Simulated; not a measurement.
Task: Pa LXXXI, configuration [Ne] 3s1. Method: non-relativistic Kohn-Sham, PBE, spin-polarised, spherical densities, point nucleus; open shells are filled with parallel spins first (spin-orbit coupling, left out, can overturn this in heavy ions); relativity is left out, which matters for an element this heavy; computed with a radial shooting solver on a logarithmic mesh with Libxc functionals. Some entries of the table are withheld. Estimate them.

| orbital | occ. | eigenvalue (hartree) | <1/r> (bohr^-1) |
|---|---|---|---|
| 1s up | 1 | -3893.737 | 90.49 |
| 1s down | 1 | -3893.568 | 90.48 |
| 2s up | 1 | (1) | 21.78 |
| 2s down | 1 | (2) | 21.78 |
| 2p up | 3 | (3) | 21.76 |
| 2p down | 3 | (4) | 21.76 |
| 3s up | 1 | -382.0381 | (5) |
| 3s down | 0 | -380.9294 | (6) |

Result: 
(1) 2s up eigenvalue (hartree): -892.5489
(2) 2s down eigenvalue (hartree): -892.3194
(3) 2p up eigenvalue (hartree): -876.1024
(4) 2p down eigenvalue (hartree): -875.9109
(5) 3s up <1/r> (bohr^-1): 9.382
(6) 3s down <1/r> (bohr^-1): 9.395

Cost: the run behind this took 0.08 s of wall time on one thread (processor not recorded).
